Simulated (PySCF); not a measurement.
Bonds: In1-N2 2.283 Å, In1-Cl12 2.352 Å, In1-Cl13 2.348 Å, In1-Cl14 2.353 Å, N2-C3 1.466 Å, N2-C4 1.467 Å. N2 carries H5; C3 carries H6, H7, H8; C4 carries H9, H10, H11.

Theoretical values (PySCF 2.14): PBE0-D3(BJ)/def2-SVP structure, shieldings: GIAO PBE0/pcSseg-1 (def2-TZVP on In). Fast rotation and ring inversion assumed for equivalent nuclei, scalar relativity only through the core potential, a single conformation, no solvent.

Scale: TMS for 13C (σref 184.41), 1H (σref 31.27); 15N (σref 265.67) vs NH3; 35Cl (σref 943.27) against HCl (reference shieldings calculated alike).

```json
{"atoms": "H5", "nucleus": "1H", "count": "1", "δ (ppm)": "1.29"}
{"atoms": "H6/H7/H8/H9/H10/H11", "nucleus": "1H", "count": "6", "δ (ppm)": "?"}
{"atoms": "Cl12/Cl13/Cl14", "nucleus": "35Cl", "count": "3", "δ (ppm)": "-46"}
{"atoms": "C3/C4", "nucleus": "13C", "count": "2", "δ (ppm)": "?"}
{"atoms": "N2", "nucleus": "15N", "count": "1", "δ (ppm)": "50.2"}
```

Complete the table.

Answers


- C3/C4: 37.0 ppm, carbon bonded to N, 3 H
- H6/H7/H8/H9/H10/H11: 2.69 ppm, hydrogen on a carbon bonded to N

In is described by an effective core potential, so it has no shielding of its own here; spin–orbit effects on the atoms bonded to it, which can be large, are absent, and the values of these neighbours are rough. OH and NH positions are those of a molecule without intermolecular hydrogen bonds; in solution they move with solvent, concentration and temperature, and exchange usually removes their couplings. Shifts are as computed, not scaled to solution data. Of 1309 compounds with measured shifts, 239 miss one by over three times the rms of a fit or turn the order of signals round; such compounds aren't used in these exercises. The averaged Cl atoms aren't alike in the static structure (σ from 982 to 1002 ppm); the average presumes fast exchange among these sites. Experimental scales use liquid or dissolved standards, which lie at an offset from isolated NH3 (liquid NH3: subtract about 20 ppm).

The PBE0/pcSseg-1 In:def2-TZVP NMR shielding run behind this (14 atoms in its input) took 44 s on one thread of Arm Neoverse V1, with a peak memory of 1.1 GiB. The host was shared, so the time is rough.
